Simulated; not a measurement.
Coupled-cluster diagnostics for Cu(NCMe)H (C₂H₄CuN).

Geometry of the singlet (PBE0-D4/def2-SVP):

| atom | x (Å) | y (Å) | z (Å) |
| --- | --- | --- | --- |
| C1 | -0.056 | 0.219 | -0.018 |
| C2 | -0.383 | 1.625 | -0.131 |
| Cu3 | 0.642 | -2.724 | 0.219 |
| N4 | 0.206 | -0.902 | 0.072 |
| H5 | 0.320 | 2.120 | -0.816 |
| H6 | -0.319 | 2.106 | 0.856 |
| H7 | -1.405 | 1.743 | -0.520 |
| H8 | 0.996 | -4.186 | 0.338 |

Correlated methods freeze 12 core orbitals.

(1) Estimate the CCSD(T) correlation energy, the shares of MP2 and (T), T1 and the reference's ⟨S²⟩ for: charge 0, singlet, own geometry in def2-TZVP; and the rough time on 2 threads of Arm Neoverse N1 on a shared host.

Answers

(1) 
| state | basis | correlation (eV) | MP2 share (%) | (T) share (%) | T1 | ⟨S²⟩ (pure) | wall time |
| --- | --- | --- | --- | --- | --- | --- | --- |
| charge 0, singlet, own geometry | def2-TZVP | -26.473 | 100.5 | 4.4 | 0.025 | 0.00 (0.00) | 75 s |
Customary marks for T1 are 0.02 (closed shells), 0.045 (open shells) and about 0.05 (3d metals). T1 exceeds 0.02 in 1 of 1 rows and 0.045 in 0; the higher it lies, the less the single-reference result can be trusted.
